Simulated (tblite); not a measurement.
Species: C4H10O2SSi2.
Numbering: `[CH2:1]=[CH:2][Si@:3]([OH:4])([CH:5]=[O:6])[SiH2:7][S:8][CH3:9]` (hydrogens: H10, H11 on C1; H12 on C2; H13 on O4; H14 on C5; H15, H16 on Si7; H17, H18, H19 on C9)

Structure optimised with GFN2-xTB, isolated species.

Question: What internal coordinates does the optimisation give?

Answer: 
```
                  bond  length (Å)
                 C1=C2       1.325
                C2–Si3       1.891
                Si3–O4       1.626
                Si3–C5       1.925
                 C5=O6       1.208
               Si3–Si7       2.295
                Si7–S8       2.151
                 S8–C9       1.815
                C1–H10       1.078
                C1–H11       1.079
                C2–H12       1.083
                O4–H13       0.956
                C5–H14       1.108
               Si7–H15       1.468
               Si7–H16       1.470
C9–H17, C9–H18, C9–H19       1.085
```

Bonds in one row agree within 0.01 Å and their mean is given. A selection of angles:
```
     angle  degrees
 C1–C2–Si3    124.4
 C2–Si3–O4    113.4
 C2–Si3–C5    104.5
C2–Si3–Si7    116.1
 O4–Si3–C5    107.4
O4–Si3–Si7    100.5
C5–Si3–Si7    115.0
 Si3–C5–O6    120.8
Si3–Si7–S8    107.9
 Si7–S8–C9     99.3
H13–O4–Si3    120.9
```

Torsions: C1–C2–Si3–O4 0° (synperiplanar); C2–Si3–C5–O6 115° (anticlinal); C2–Si3–Si7–S8 59° (synclinal); Si3–Si7–S8–C9 -179° (antiperiplanar); H13–O4–Si3–C2 -84° (synclinal).

Of the pairs four or more bonds apart, O6···H13 is among the closest relative to their van der Waals radii: 2.80 Å, 103 % of the sum of Bondi's values. S8 (sulfur bonded to C and Si) is bent (angle 99.3°). Si7 (SiH2 silicon) is distorted tetrahedral (angles from 104.8° to 117.2°). The 2 C–Si bonds span 1.891 Å (C2–Si3, drawn single) to 1.925 Å (Si3–C5, drawn single), a spread of 0.034 Å. Si3 (oxygen-bound silicon) is distorted tetrahedral (angles from 100.5° to 116.1°).

Point group: C1 (no symmetry element, even within 0.4 Å). Its GFN2-xTB frequencies are all real (lowest 20 cm⁻¹). The numbers are those of one conformer (C1–C2–Si3–O4 0°, C2–Si3–O4–H -84°, C2–Si3–C5–O6 115°, C2–Si3–Si7–S8 59°, Si3–Si7–S8–C9 -179°).

On Arm Neoverse V1, one thread, no GPU, shared host with 32 logical CPUs at a one-minute load of 9.6, this took 0.98 s of wall time. This is the geometry optimisation.

All values are computed, not measured.
